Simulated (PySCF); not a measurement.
Here is a job for PySCF.
```python
from pyscf import gto, scf, dft

mol = gto.M(
    atom='''
O     1.581176   -0.848217    0.389000
C     0.943471    0.232157   -0.010556
O     1.424852    1.275906   -0.320080
C    -0.590699   -0.048204   -0.025323
F    -1.028069   -0.384854    1.192194
F    -1.276336    1.018490   -0.423723
F    -0.885622   -1.056682   -0.851740
H     2.545399   -0.717810    0.413335
''',
    basis='sto-3g',
    charge=0,
    spin=0,
    verbose=3,
)

mf = dft.RKS(mol)
mf.xc = 'wb97x'
mf.kernel()
```

Task: What HOMO-LUMO gap does WB97X/STO-3G run with PySCF give?

Result: 12.48 eV

Task: What is the computed nuclear repulsion energy (WB97X/STO-3G)?

Result: 336.7503 Eh

Task: What is the computed dipole moment (WB97X/STO-3G)?

Result: 1.75 D

Task: Estimate the number of basis functions that WB97X/STO-3G returns for this input.

Result: 36

Task: What Mulliken (on the basis functions themselves) charges in atom order does WB97X/STO-3G give?

Result: O1 -0.25, C2 0.23, O3 -0.23, C4 0.33, F5 -0.11, F6 -0.10, F7 -0.11, H8 0.24
